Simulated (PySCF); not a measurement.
## Levels of Sg¹⁰³⁺ from EOM-EA-GCCSD

Reference: closed-shell Sg¹⁰⁴⁺, 1s2; one electron is added. Calculated with PySCF 2.14, two-component X2C-1e with screened spin-orbit coupling, an even-tempered Gaussian basis (15 s from 54 bohr⁻², ratio 2.6; 13 p from 71 bohr⁻², ratio 2.6; 6 d from 73 bohr⁻², ratio 2.8; 3 f from 3000 bohr⁻², ratio 2.8); frozen nothing; the 24 highest virtual spinors dropped; of the others 56 kept and the rest restored at second order. No Breit or QED terms. Binding energies in eV.

```tsv
level	Koopmans	second order	EOM-CCSD
2s1/2	47290.9	47291.4	47291.4
2p1/2	47001.8	47002.7	47002.7
2p3/2	38269.0	38269.4	38269.4
```

Electric-dipole lines between these computed levels:

```json
{"lower": "2s1/2", "upper": "2p1/2", "ΔE (eV)": "288.76", "vacuum wavelength (nm)": "4.294"}
{"lower": "2s1/2", "upper": "2p3/2", "ΔE (eV)": "9022.1", "vacuum wavelength (nm)": "0.1374"}
```

Only part of the computed levels is shown.
